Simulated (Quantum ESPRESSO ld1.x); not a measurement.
Li II, configuration [He].

Calculated with ld1.x of Quantum ESPRESSO 7.5: scalar-relativistic Kohn-Sham, LDA (Slater exchange, VWN5 correlation), spin-unpolarised, spherical densities, point nucleus.

Energy parts (hartree):
| part | energy |
|---|---|
| total | -7.1436 |
| kinetic | 7.0590 |
| electron-nucleus | -15.9160 |
| Hartree | 3.2442 |
| exchange-correlation | -1.5308 |

Orbitals (lengths in bohr, moments of r in powers of bohr):
orbital  occ.  eigenvalue (hartree)   <r^2>   <1/r>     <r>
1s          2              -2.19047  0.4681   2.653  0.5847
2s          0              -0.23993   12.85  0.4413   3.282
2p          0              -0.16791   15.73  0.3694   3.554

The highest occupied level is 1s at -59.606 eV. Summed over all electrons, <r^2> = 0.9363 bohr^2, which gives a Langevin (diamagnetic) susceptibility term of -0.742 x 10^-6 cm^3/mol.

Cost: the run behind this took 0.67 s (wall time) on one thread of Intel Xeon at 2.6 GHz. The host was shared with other jobs, which can slow a run.
